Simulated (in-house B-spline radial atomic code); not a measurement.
## Ionising U VI (U5+) with different functionals

Computed with a radial B-spline atomic code at the basis-set limit: four-component Dirac-Coulomb Hamiltonian, Fermi nucleus of rms radius 5.8571 fm, spin-restricted, spherical fractional occupations for the functionals. The ionisation energy is the difference of two self-consistent energies, [Rn] 5f1 → [Xe] 4f14 5d10 6s2 6p6, without Breit or QED terms; ε is the level of the shell that loses the electron (mean over j). The electron is taken from both j subshells in proportion to 2j + 1, so the result is a j average, not the step between ground levels.

Hybrids are left out here: with spherical fractional occupations of an open shell their exact exchange keeps a self-interaction that integer-occupation calculations don't have.

| method | rung | ΔSCF (eV) | -ε(5f) (eV) |
| --- | --- | --- | --- |
| LDA VWN5 | LDA | 63.33 | 55.17 |
| relativistic LDA | LDA | ? | ? |
| LDA PW92 | LDA | 63.32 | 55.16 |
| LDA exchange-only | LDA | ? | ? |
| PBE | GGA | 63.04 | 54.88 |
| PBEsol | GGA | 63.10 | 54.94 |
| BLYP | GGA | 62.77 | 54.62 |
| RPBE | GGA | 62.99 | 54.84 |
| PW91 | GGA | 63.11 | 54.96 |
| BP86 | GGA | 63.14 | 54.98 |
| AM05 | GGA | 63.14 | 54.97 |
| OLYP | GGA | 63.47 | 55.28 |

(1) What does LDA exchange-only give?

(2) What does relativistic LDA give?

(3) How do they compare with the NIST value?

Results:

(1) ΔSCF 61.49 eV, and -ε(5f) = 53.36 eV.

(2) ΔSCF 63.53 eV, and -ε(5f) = 55.36 eV.

(3) NIST lists 62 eV ± 1.6 (semi-empirical, ground level to ground level). Errors run from -0.51 to +1.53 eV; all lie within about twice that uncertainty, so the table can't rank the methods.

Cost: 12 timed runs behind this needed 2.1 to 2.4 s of wall time each (median 2.1 s), on one thread (processor not recorded).
